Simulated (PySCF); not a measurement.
Highest occupied level (eV) of eight compounds of closed-shell metals: PBE beside B3LYP, computed with PySCF for isolated molecules in the bases named; differences from unrounded values. The eight are the first of their class met in an unordered collection, after screening for sound electronic states; none was chosen by its value. Each molecule has one DFT geometry for both levels.

```tsv
molecule	basis	B3LYP	PBE	difference
Br2GaHO, SMILES [OH][Ga]([Br])[Br]	def2-TZVP	-8.44	-7.41	1.03
Al(Me)2(SMe) (C₃H₉AlS), SMILES [Al]([CH3])([CH3])[S]C	def2-TZVP	-6.61	-5.69	0.92
Al(H)(NHMe)2 (C2H9AlN2), SMILES C[NH][AlH][NH]C	def2-TZVP	-6.03	-4.94	1.09
Al(Cl)(OH)2(OH2) (AlClH4O3), SMILES O.[OH][Al]([OH])[Cl] (of its parts, which are bonded in the computed structure), neutral, multiplicity 1	def2-TZVP	-8.00	-6.68	1.32
AlClH4O2Si, SMILES [OH][Al]([OH])[SiH2]Cl	def2-TZVP	-7.72	-6.72	1.00
Ga(H)(Cl)2(SH2) (Cl2GaH3S), SMILES S.[GaH]([Cl])[Cl] (of its parts, which are bonded in the computed structure), neutral, multiplicity 1	def2-TZVP	-8.27	-7.19	1.08
Ga(H)(OH)2(OH2) (GaH₅O₃), SMILES O.[OH][GaH][OH] (of its parts, which are bonded in the computed structure), neutral, multiplicity 1	def2-TZVP	-7.97	-6.55	1.42
Al(F)(NHMe)(OH) (CH₅AlFNO), SMILES C[NH][Al]([OH])[F]	def2-TZVP	-6.66	-5.52	1.14
```

PBE lies below B3LYP in 0 and above it in 8 of the eight; the mean signed difference is 1.12 and the largest 1.42 eV.
